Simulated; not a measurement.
The gradient vanishes at this geometry of AlCl2 (point group D∞h).

```xyz
3

Al     0.0000     0.0000     0.0000
Cl     0.0000     0.0000     2.1664
Cl     0.0000     0.0000    -2.1664
```
Charge 0, spin multiplicity 2.

Is this stationary point a minimum or a saddle point for B3LYP (VWN5)/def2-TZVP, unrestricted? Give the evidence from the Hessian.

Saddle of order 2, 217i, 217i cm⁻¹. Vibrational wavenumbers (cm⁻¹): 217i, 217i, 297, 520. The lowest imaginary mode moves mainly Al1. Stepping along it and relaxing lowers the energy by 65.4 kJ/mol: the bonds are kept, in a shape that is bent, 120° (that point against this one: Al–Cl 2.12 against 2.17 Å; sorted bond angles differing by up to 60°), and the point group is then C2v (minimum). At the final point <S²> = 0.75.
